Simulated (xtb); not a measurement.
xtb input:

```bash
xtb mol.xyz --gfn 2 --sp --chrg 1 --uhf 1
```
mol.xyz:
```
2

Tl    -0.00000000    -0.00000000    -0.45908937
Cl     0.00000000     0.00000000     2.18742580
```

Q: Predict the final energy.

A: -5.70432 Eh (GFN2-xTB).
